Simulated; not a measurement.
Correlation energies from several functionals, in hartree. Species: Al10+ [He] 2s1; P [Ne] 3s2 3p3; Sb [Kr] 4d10 5s2 5p3; Mn10+ [Ne] 3s2 3p3; Th4+ [Rn]. All-electron calculation, non-relativistic Kohn-Sham, exchange-only PBE, spin-polarised, spherical densities, point nucleus. Program: a radial shooting solver on a logarithmic mesh with Libxc functionals. Every spin shell is full or empty, so the densities are truly spherical. Functionals are evaluated on that one density, not self-consistently.

functional,Al10+,P,Sb,Mn10+,Th4+
PW92,-0.26115,-1.1114,-4.8310,-1.4118,-9.2438
VWN5,-0.26221,-1.1172,-4.8525,-1.4187,-9.2802
PZ,-0.26064,-1.1067,-4.8279,-1.4042,-9.2553
Chachiyo,-0.25766,-1.0890,-4.7664,-1.3868,-9.1487
PBEsol,-0.076468,-0.61438,-3.0555,-0.71800,-6.0957
PW91,-0.076819,-0.57448,-2.9164,-0.68846,-5.8523
AM05,-0.22869,-1.0056,-4.5028,-1.2834,-8.7283
OP (B88),-0.084887,-0.54225,-2.4730,-0.65296,-4.6802
TPSS,-0.056654,-0.52826,-2.6998,-0.61319,-5.4503
revTPSS,-0.058840,-0.54325,-2.7334,-0.62436,-5.4922
SCAN,-0.059646,-0.52279,-2.6981,-0.61409,-5.4763
Tao-Mo,-0.041074,-0.47674,-2.6061,-0.56190,-5.3371

Cost: 5 timed runs behind this needed 0.06 to 0.27 s of wall time each (median 0.11 s), on one thread (processor not recorded).
